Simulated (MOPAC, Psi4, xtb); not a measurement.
Two rigid molecules brought together: C4H12O3Si ··· H2 (SMILES CO[Si](C)(OC)OC and [H][H]). Monomers: optimised at B3LYP-D3(BJ) (def2-SVP and def2-TZVP), held rigid. Orientation: lowest of the rigid-body minima from ten starts at GFN2-xTB. The monomers approach along the line of their centres of mass (distance R); nothing else relaxes.

GFN1-xTB (xtb); PM3, restricted, heats of formation (MOPAC); wB97X-D/def2-TZVP, counterpoise-corrected (Psi4).

Interaction energies in kJ/mol:

```json
[
 {"R / Å": "2.94", "GFN1-xTB": "2.85", "PM3": "1.67"},
 {"R / Å": "3.18", "GFN1-xTB": "-0.64", "PM3": "-0.23"},
 {"R / Å": "3.37", "GFN1-xTB": "-1.69", "PM3": "-0.49"},
 {"R / Å": "3.58", "GFN1-xTB": "-2.02", "PM3": "-0.47"},
 {"R / Å": "3.80", "GFN1-xTB": "-1.95", "PM3": "-0.36"},
 {"R / Å": "4.03", "GFN1-xTB": "-1.73", "PM3": "-0.25"},
 {"R / Å": "4.34", "GFN1-xTB": "-1.37", "PM3": "-0.15"},
 {"R / Å": "4.91", "GFN1-xTB": "-0.82", "PM3": "-0.06"},
 {"R / Å": "5.57", "GFN1-xTB": "-0.42", "PM3": "-0.02"},
 {"R / Å": "6.58", "GFN1-xTB": "-0.16", "PM3": "-0.01"},
 {"R / Å": "7.85", "GFN1-xTB": "-0.06", "PM3": "0.00"}
]
```

### Question
Predict the corresponding wB97X-D/def2-TZVP column.

### Answer
2.94: 0.15; 3.18: -2.82; 3.37: -3.47; 3.58: -3.39; 3.80: -2.99; 4.03: -2.51; 4.34: -1.92; 4.91: -1.11; 5.57: -0.58; 6.58: -0.25; 7.85: -0.11 (kJ/mol).
